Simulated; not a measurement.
Harmonic frequencies (cm⁻¹) at PBE0-D4/def2-TZVP from the program: 194, 358, 448, 456, 482, 572, 649, 770, 820, 896, 962, 1013, 1122, 1171, 1356, 1422, 2201, 2228, 3136, 3146, 3224.

Problem. Which molecule is it?
A. `[SiH3]C1=NC1`
B. `F[CH]1[CH2][GeH2]1`
C. `C1=CNC1`
D. `C[CH2][Ge][F]`

Solution. B.

Wall times of runs on species here: PBE0-D4/def2-TZVP vibrational analysis (4 runs), 68 s to 2.6 min each. They ran on 2 to 4 threads of various Arm Neoverse and Intel Xeon processors. Shared hosts; development build.
